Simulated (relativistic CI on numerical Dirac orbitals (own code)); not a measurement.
Cf XXXII: computed level list

These numbers are calculated, not measured: Dirac-Coulomb-Breit CI, KLI orbitals optimised for each configuration, a model potential for QED, unscaled Slater integrals (own radial code, finite nucleus).

Configurations in the expansion (outside the closed core [Kr] 4d10): 4f¹⁴5s²5p⁵, 4f¹⁴5s5p⁶, 4f¹⁴5s²5p⁴5d, 4f¹⁴5s5p⁵5d, 4f¹⁴5s²5p⁴5f, 4f¹⁴5s²5p⁴5g, 4f¹⁴5s5p⁵5f, 4f¹³5s²5p⁶, 4f¹⁴5p⁶5d, 4f¹⁴5s²5p⁴6s, 4f¹⁴5s5p⁴5d², 4f¹⁴5s5p⁵5g, 4f¹⁴5s²5p³5d5f. Double excitations out of closed p, d and f shells are left out; levels of such configurations are missing from the list, as are those of other unlisted configurations, and high levels can miss mixing partners.

The lowest level is 4f¹⁴5s²5p⁵ ²P°3/2, with 100 % of that term; Hund's rules for 4f¹⁴5s²5p⁵ give ²P° with J = 3/2, in agreement.

```csv
No.,Configuration,Term,J,E (cm⁻¹),%,Lifetime (s)
1,4f¹⁴5s²5p⁵,²P°,3/2,0,100,
2,4f¹⁴5s²5p⁵,²P°,1/2,831956,100,8.47e-08
3,5p⁴(3P)5d,⁴D,3/2,936385,35,2.79e-10
4,5p⁴(3P)5d,⁴D,5/2,951850,40,2.87e-10
5,5p⁴(3P)5d,⁴P,1/2,953459,47,2.91e-11
6,5p⁴(3P)5d,²F,7/2,964988,34,9.62e-03
7,5p⁴(1S)5d,²D,3/2,1015842,65,7.19e-10
8,5p⁴(1D)5d,²F,7/2,1087376,49,2.88e-05
9,5p⁴(3P)5d,⁴F,9/2,1094343,68,4.05e-05
10,5p⁴(3P)5d,²P,1/2,1110713,54,8.34e-12
11,5p⁴(1S)5d,²D,5/2,1168537,53,2.78e-10
12,5p⁴(3P)5d,²P,3/2,1202462,38,1.52e-12
13,5p⁴(3P)5d,²D,5/2,1225554,54,1.09e-12
14,4f¹⁴5s5p⁶,²S,1/2,1501969,85,1.09e-12
15,5p⁴(3P)5d,⁴D,1/2,1740106,80,6.17e-11
16,5p⁴(3P)5d,⁴D,3/2,1767306,34,2.12e-10
17,5p⁴(3P)5d,⁴F,5/2,1789335,48,1.76e-11
18,5p⁴(1D)5d,²G,7/2,1796815,59,1.50e-07
19,5p⁴(3P)5d,²D,5/2,1888311,52,3.58e-13
20,5p⁴(1D)5d,²S,1/2,1888994,38,2.76e-13
21,5p⁴(1D)5d,²P,3/2,1889390,48,3.86e-13
22,5p⁴(3P)5d,⁴D,7/2,1903984,44,9.24e-08
23,5p⁴(3P)5d,²P,3/2,1924857,49,1.57e-11
24,5p⁴(3P)5d,²F,5/2,1935318,47,3.05e-08
25,5p⁴(1D)5d,²G,9/2,1939072,68,1.48e-07
26,5p⁴(1D)5d,²D,5/2,1952911,53,4.53e-11
27,5p⁴(1D)5d,²F,7/2,1975052,75,1.33e-07
28,5p⁴(3P)5d,²D,3/2,2070953,67,8.69e-13
29,5p⁴(3P)5d,²P,1/2,2102375,70,5.97e-13
30,5p⁴(3P)5f,⁴F°,5/2,2321638,35,3.27e-12
```

Energies count from the lowest computed level; ° marks odd parity; lifetimes are radiative, by E1, M1, E2, M2, E3 decay to levels of this space only. Percentages are summed over parent terms; the parents shown are those of the largest component, closed shells are left out there.

The mean weight of the leading LS term, summed over parents, in these 30 levels is 56 %, and that of the leading jj configuration (from the same eigenvectors) 96 %, so jj coupling describes them better and the LS labels are nominal.

At this charge energies of transitions that change n are usually good to better than 1 %, and those within a shell (Δn = 0) to a few per cent.

LS names give the leading component of a level, which can be under half, so a name can repeat, a term be missing and a line seem to break the LS rules.

Time and hardware: the calculation behind this took 0.88 s of wall time on one thread of Intel Xeon 6975P-C (Granite Rapids). The host was shared with other jobs, which can slow a run.
